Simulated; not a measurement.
Ds, 110 electrons, occupied as [Hg] 5f14 6p5 6d9 7s2 (a chosen configuration; the ground configuration is not known). All-electron calculation, Dirac Kohn-Sham, BLYP, spin-unpolarised, spherical densities, point nucleus; open shells fill j = l - 1/2 first. Program: a radial shooting solver on a logarithmic mesh with Libxc functionals.

Normalised radial functions P(r) = r R(r) (large component), r in bohr:

r	5f5/2	5f7/2
0.001596	0.0000	0.0000
0.002538	0.0000	0.0000
0.00407	0.0000	0.0000
0.006472	0.0001	0.0001
0.01038	0.0007	0.0005
0.0165	0.0034	0.0026
0.02625	0.0151	0.0125
0.04208	0.0617	0.0541
0.06692	0.2033	0.1860
0.1073	0.5015	0.4752
0.1706	0.7331	0.7209
0.2736	0.2662	0.2998
0.4351	-0.8533	-0.8012
0.692	-1.2706	-1.2632
1.109	-0.6799	-0.7065
1.764	-0.1609	-0.1773
2.829	-0.0142	-0.0172
4.499	-0.0003	-0.0005
7.212	0.0000	0.0000

5f5/2: eigenvalue -60.957 eV, 1 radial node at r = 0.308 bohr, <r> = 0.743 bohr, 90 % of the charge inside 1.13 bohr. 5f7/2: eigenvalue -55.585 eV, 1 radial node at r = 0.314 bohr, <r> = 0.762 bohr, 90 % of the charge inside 1.16 bohr.

The run behind this needed 0.31 s on one thread of Arm Neoverse N1. The host was shared with other jobs, which can slow a run.
